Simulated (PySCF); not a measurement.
C2H8AlFO, neutral, multiplicity 1. Atoms are numbered in the order given.

```xyz
13

Al     0.2693    -1.2473    -0.1169
H      1.6358    -1.5844     0.6265
H      0.1218    -1.4465    -1.6938
F     -1.1675    -1.4810     0.7566
C      1.3584     1.4631    -0.4890
O      0.2602     0.7217     0.0340
C     -0.9979     1.4031     0.0295
H      1.4779     2.3958     0.0840
H      2.2544     0.8394    -0.3689
H      1.1956     1.6897    -1.5556
H     -1.2877     1.6519    -1.0049
H     -0.9157     2.3194     0.6344
H     -1.7203     0.7082     0.4736
```
Charge 0, spin multiplicity 1.

Geometry: ωB97X-D3(BJ)/def2-SVP. The structure was generated by enumeration; whether it is a known compound was not checked.

Calculation: PySCF with M06-2X/def2-TZVP.

ESP charges are fitted to the potential on shells at 1.4 to 2.0 van der Waals radii. Atomic charges (e):

| atom | ESP fit | meta-Löwdin | IAO |
|---|---|---|---|
| Al1 | 0.81 | 0.73 | 0.91 |
| H2 | -0.30 | -0.19 | -0.26 |
| H3 | -0.31 | -0.20 | -0.26 |
| F4 | -0.46 | -0.59 | -0.62 |
| C5 | -0.46 | -0.11 | -0.19 |
| O6 | 0.01 | -0.32 | -0.34 |
| C7 | -0.42 | -0.12 | -0.20 |
| H8 | 0.20 | 0.12 | 0.15 |
| H9 | 0.18 | 0.15 | 0.17 |
| H10 | 0.18 | 0.12 | 0.15 |
| H11 | 0.17 | 0.12 | 0.15 |
| H12 | 0.18 | 0.12 | 0.15 |
| H13 | 0.20 | 0.16 | 0.19 |
